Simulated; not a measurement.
Results of a calculation; reference values are marked as such.
Valence configurations of Cm2+ (all share [Rn]). Level of theory: scalar-relativistic Kohn-Sham, PBEsol, spin-polarised, spherical densities, point nucleus; open shells are filled with parallel spins first (spin-orbit coupling, left out, can overturn this in heavy ions) (a radial shooting solver on a logarithmic mesh with Libxc functionals). Energies are relative to 5f8; eigenvalues in eV for spin up.

| valence | E (eV) | moment (Bohr magnetons) | e(5f) | e(6d) | e(7p) | e(7s) |
|---|---|---|---|---|---|---|
| 5f8 | 0.000 | 6 | -18.084 | - | - | - |
| 5f7.5 7s0.5 | 0.208 | 7 | -20.875 | - | - | -16.213 |
| 5f7 7s1 | 1.082 | 8 | -23.801 | - | - | -17.279 |
| 5f7 6d1 | 2.081 | 8 | -22.139 | -15.198 | - | - |
| 5f7.5 7p0.5 | 2.950 | 7 | -21.616 | - | -11.190 | - |
| 5f7 7p1 | 6.868 | 8 | -25.260 | - | -12.346 | - |
| 5f6 7s2 | 10.938 | 6 | -29.726 | - | - | -18.606 |
| 5f5.5 6d2 7s0.5 | 15.276 | 8 | -29.052 | -18.013 | - | -18.170 |
| 5f6 7p2 | 22.466 | 8 | -32.488 | - | -14.217 | - |
| 5f4.5 6d2 7s1.5 | 29.468 | 7 | -35.187 | -20.540 | - | -19.695 |

NIST lists [Rn] 5f8 as the ground configuration; this level of theory agrees among the configurations tried. The energies are those of spherical high-spin densities, not of single terms.

Timing: 10 timed runs behind this took 0.37 to 0.42 s of wall time each (median 0.39 s), on one thread (processor not recorded).
